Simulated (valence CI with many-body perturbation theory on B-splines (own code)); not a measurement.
Which ion has this spectrum?

A relativistic CI+MBPT calculation for an atom or ion with 81 electrons gives these levels (eV):

```csv
J,Parity,E,g
9/2,odd,0.000,0.82
3/2,odd,3.524,0.80
5/2,odd,5.908,0.80
11/2,odd,9.706,0.98
9/2,odd,11.641,1.00
5/2,odd,12.878,1.00
3/2,odd,12.959,1.27
13/2,odd,13.024,1.00
7/2,odd,13.197,0.99
7/2,odd,14.721,1.07
15/2,odd,14.820,1.02
5/2,odd,15.740,1.09
1/2,odd,15.811,0.23
3/2,odd,15.831,1.05
```

The energies are calculated, and their last digits are not significant.

Task: Which is it?
A. Cn31+
B. Lv35+
C. Mc34+
D. Og37+

Result: C. Mc34+, ground level (5f5/2^3) J=9/2.

Run time: the calculation behind this took 2.9 min (wall time) on one thread of Intel Xeon at 2.3 GHz. The host was shared with other jobs.
